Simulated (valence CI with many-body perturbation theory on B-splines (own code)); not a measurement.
Hyperfine factors and g values of Og⁷⁷⁺

Calculated by configuration interaction combined with many-body perturbation theory (CI+MBPT): five valence electrons over a frozen Dirac-Fock core [Kr], radial functions for each j: 7 s, 7 p, 8 d, 6 f, 4 g, 1 h, with the one-electron correlation potential Σ1 (screened to all orders), the two-electron term Σ2, the three-electron term Σ3, Breit, model QED; selected single and double excitations, second order for the rest, scaled by the run's own slope (own B-spline code, finite nucleus).

The last digits are not significant, and no measured levels were compared; by estimate large intervals hold to a few tenths of a per cent, small ones and those within an open d or f shell to about a per cent. Excitations out of the core, of the other parity, are not computed and may begin above about 277 eV (a cautious bound); beyond it only levels of the ground parity were kept, without lifetimes. The start configuration was taken from a lighter ion of the sequence.

A/g_I is the dipole constant over the nuclear g factor μ/I (μ in nuclear magnetons, uniformly magnetised nucleus), B/Q the quadrupole constant per barn. Both hold the static response of the core; the bare values leave it out. Large factors of s and p1/2 electrons are usually good to 5 to 10 %; those of open d and f shells near neutrality can be off by tens of per cent, and small factors of p3/2, d and f electrons come from cancelling terms and can be off by a factor of two or in sign, in half-filled shells by more. B is blank for J = 1/2, where it vanishes, and for nearly pure S terms. Energies count from the lowest level.

Levels are named by their leading jj configuration (3d3/2^4 stands for four electrons in 3d with j = 3/2), which in mixed levels can hold well under half, so a name can repeat and another be missing. Letters in brackets count levels of one name in rising energy.

| Level | E (× 10³ cm⁻¹) | g | A/g_I (MHz) | A/g_I bare | B/Q (MHz/b) | B/Q bare |
| --- | --- | --- | --- | --- | --- | --- |
| (4d3/2^4 4d5/2) J=5/2 | 0.00 | 1.204 | 58500 | 64400 | 145000 | 137000 |
| (4d3/2^3 4d5/2^2) J=5/2 [a] | 1560.0 | 1.301 | 26700 | 33300 | 38200 | 35000 |
| (4d3/2^3 4d5/2^2) J=7/2 [a] | 1625.3 | 1.166 | 65900 | 71000 | 176000 | 169000 |
| (4d3/2^3 4d5/2^2) J=11/2 | 1636.4 | 1.080 | 94100 | 98700 | -46200 | -47700 |
| (4d3/2^3 4d5/2^2) J=3/2 [a] | 1638.5 | 1.088 | 95600 | 101000 | 133000 | 128000 |
| (4d3/2^3 4d5/2^2) J=9/2 | 1670.8 | 1.120 | 81500 | 86400 | 168000 | 161000 |
| (4d3/2^3 4d5/2^2) J=5/2 [b] | 1696.7 | 1.111 | 84500 | 89400 | -18500 | -17200 |
| (4d3/2^3 4d5/2^2) J=7/2 [b] | 1719.1 | 1.045 | 106000 | 110000 | -201000 | -193000 |
| (4d3/2^3 4d5/2^2) J=1/2 | 1731.7 | 1.651 | -71800 | -61200 |  |  |
| (4d3/2^3 4d5/2^2) J=3/2 [b] | 1840.8 | 0.813 | 175000 | 177000 | -197000 | -189000 |
| (4d3/2^2 4d5/2^3) J=5/2 [a] | 3177.0 | 1.346 | 8920 | 15300 | 2880 | 2800 |
| (4d3/2^2 4d5/2^3) J=7/2 [a] | 3233.9 | 1.203 | 54600 | 60100 | -1400 | -1360 |
| (4d3/2^2 4d5/2^3) J=11/2 | 3238.5 | 1.090 | 90200 | 94700 | 789 | 822 |
| (4d3/2^2 4d5/2^3) J=9/2 [a] | 3249.0 | 1.137 | 75400 | 80300 | -4640 | -4480 |
| (4d3/2^2 4d5/2^3) J=13/2 | 3271.9 | 1.062 | 99000 | 103000 | 23.8 | 84.0 |
| (4d3/2^2 4d5/2^3) J=1/2 [a] | 3279.0 | 0.387 | 311000 | 311000 |  |  |
| (4d3/2^2 4d5/2^3) J=3/2 [a] | 3289.5 | 1.148 | 72300 | 77400 | -682 | -781 |
| (4d3/2^2 4d5/2^3) J=5/2 [b] | 3293.1 | 1.015 | 114000 | 118000 | -4500 | -4200 |
| (4d3/2^2 4d5/2^3) J=9/2 [b] | 3327.9 | 1.095 | 88700 | 93300 | 869 | 847 |
| (4d3/2^2 4d5/2^3) J=7/2 [b] | 3341.2 | 0.977 | 126000 | 129000 | -2770 | -2600 |
| (4d3/2^2 4d5/2^3) J=3/2 [b] | 3350.7 | 0.863 | 161000 | 164000 | 6450 | 6370 |
| (4d3/2^2 4d5/2^3) J=5/2 [c] | 3352.3 | 1.048 | 103000 | 108000 | 2770 | 2510 |
| (4d3/2^2 4d5/2^3) J=1/2 [b] | 3391.7 | 1.724 | -108000 | -98200 |  |  |
| (4d3/2^2 4d5/2^3) J=7/2 [c] | 3394.9 | 1.020 | 112000 | 116000 | 2350 | 2210 |
| (4d3/2^2 4d5/2^3) J=9/2 [c] | 3447.2 | 1.098 | 87600 | 92300 | 12800 | 12500 |
| (4d3/2^2 4d5/2^3) J=3/2 [c] | 3533.2 | 1.172 | 64900 | 70100 | -11400 | -11000 |
| (4d3/2^2 4d5/2^3) J=5/2 [d] | 3564.9 | 1.170 | 65200 | 70400 | 9940 | 9680 |

Timing: the run behind this needed 2.2 min (wall time) on one thread of Intel Xeon at 2.3 GHz. The host was shared with other jobs, which can slow a run.
